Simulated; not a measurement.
Basis-set extrapolation for `C=C(C)S[SiH3]` (PBE0-D4/def2-TZVP geometry, frozen core). Multiplicity 1, RHF reference.

```
                      def2-TZVPP   def2-QZVPP
                 HF  -804.789754  -804.815332
    MP2 correlation    -0.806013    -0.862934
CCSD(T) correlation    -0.905102      not run
```

Energies in hartree. Use E(X) = E(∞) + A·exp(−7.88·√X) for Hartree–Fock and E(X) = E(∞) + B·X^(−2.97) for correlation, with X = 3 and 4, and add CCSD(T) minus MP2 of the smaller set to the MP2 limit.

Q: What is the CCSD(T) energy at the basis-set limit?

A: HF limit: -804.815332 + (-0.025578) × 0.13774 = -804.81886. MP2 limit: -0.862934 + (-0.056921) × 0.74074 = -0.90510. Higher-order term: -0.905102 − (-0.806013) = -0.09909. Total: -805.82305 hartree, 3.49 eV below CCSD(T)/def2-TZVPP.

Wall-clock times of runs on this molecule (13 atoms): PBE0-D4/def2-TZVPP single point, 4.5 s; CCSD(T)/def2-TZVPP single point, 4.2 min. They ran on 4 threads of Arm Neoverse V1. The hosts were shared, and the program was a development build.
